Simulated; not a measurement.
Ionisation ladder of bohrium, from Bh to Bh15+. Each ion is in the ground configuration listed by NIST, and IE = E(next ion) - E(this ion). Method: Dirac Kohn-Sham, BLYP, spin-unpolarised, spherical densities, finite nucleus; open shells fill j = l - 1/2 first; Fermi nuclear charge, rms radius 5.97 fm (estimated from 0.836 A^(1/3) + 0.57 fm); computed with a radial shooting solver on a logarithmic mesh with Libxc functionals.

| species | configuration | E (hartree) | IE, Delta-SCF (eV) | -e(HOMO) (eV) | HOMO | <r> HOMO (bohr) | IE, NIST (eV) | kind | error (eV) |
|---|---|---|---|---|---|---|---|---|---|
| Bh | [Rn] 5f14 6d5 7s2 | -41794.4098 | 7.342 | 3.308 | 6d5/2 | 2.37 | 7.7 | semi-emp. | -0.358 |
| Bh+ | [Rn] 5f14 6d4 7s2 | -41794.1399 | 18.431 | 13.433 | 6d3/2 | 2.00 | 17.5 | semi-emp. | +0.931 |
| Bh2+ | [Rn] 5f14 6d4 7s1 | -41793.4626 | 26.591 | 22.107 | 6d3/2 | 1.93 | 26.7 | semi-emp. | -0.109 |
| Bh3+ | [Rn] 5f14 6d4 | -41792.4854 | 37.181 | 31.440 | 6d3/2 | 1.87 | 37.3 | semi-emp. | -0.119 |
| Bh4+ | [Rn] 5f14 6d3 | -41791.1190 | 49.197 | 43.062 | 6d3/2 | 1.79 | 49.0 | semi-emp. | +0.197 |
| Bh5+ | [Rn] 5f14 6d2 | -41789.3111 | 61.923 | 55.450 | 6d3/2 | 1.72 | 62.1 | semi-emp. | -0.177 |
| Bh6+ | [Rn] 5f14 6d1 | -41787.0355 | 75.274 | 68.500 | 6d3/2 | 1.67 | 74.9 | semi-emp. | +0.374 |
| Bh7+ | [Rn] 5f14 | -41784.2692 | 131.07 | 119.70 | 5f7/2 | 0.829 | 134 | theory | -2.9 |
| Bh8+ | [Rn] 5f13 | -41779.4525 | 154.41 | 138.90 | 6p3/2 | 1.30 | 148 | theory | +6.4 |
| Bh9+ | [Rn] 5f12 | -41773.7779 | 178.62 | 158.12 | 6p3/2 | 1.27 | 178 | theory | +0.6 |
| Bh10+ | [Rn] 5f11 | -41767.2136 | 203.64 | 177.93 | 6p3/2 | 1.24 | 198 | theory | +5.6 |
| Bh11+ | [Rn] 5f10 | -41759.7300 | 229.43 | 198.31 | 6p3/2 | 1.21 | 228 | theory | +1.4 |
| Bh12+ | [Rn] 5f9 | -41751.2986 | 255.95 | 219.22 | 6p3/2 | 1.19 | 255 | theory | +0.9 |
| Bh13+ | [Rn] 5f8 | -41741.8926 | 283.17 | 240.65 | 6p3/2 | 1.17 | 281 | theory | +2.2 |
| Bh14+ | [Rn] 5f7 | -41731.4862 | 311.08 | 262.59 | 6p3/2 | 1.15 | 318 | theory | -6.9 |
| Bh15+ | [Rn] 5f6 | -41720.0543 | 345.25 | 285.01 | 6p3/2 | 1.13 | 337 | theory | +8.2 |

Reference values: NIST Atomic Spectra Database (exp. = measured, semi-emp. = semi-empirical, theory = theoretical value adopted there). The ionisation energy per charge of the ion left behind rises most, in proportion, at Bh7+ ([Rn] 5f14), from 10.753 to 16.384 eV. Against the entries that are not theoretical the mean signed error is +0.1 % and the largest +5.3 %. Spin polarisation and multiplet splitting are left out, so open shells lie too high by an amount that depends on their filling.

Beside tabulated values, note that spin-unpolarised runs miss the spin-polarisation part of the exchange energy of open shells.

Time and hardware: 17 timed runs behind this took 0.19 to 0.24 s of wall time each (median 0.21 s), on one thread (processor not recorded).
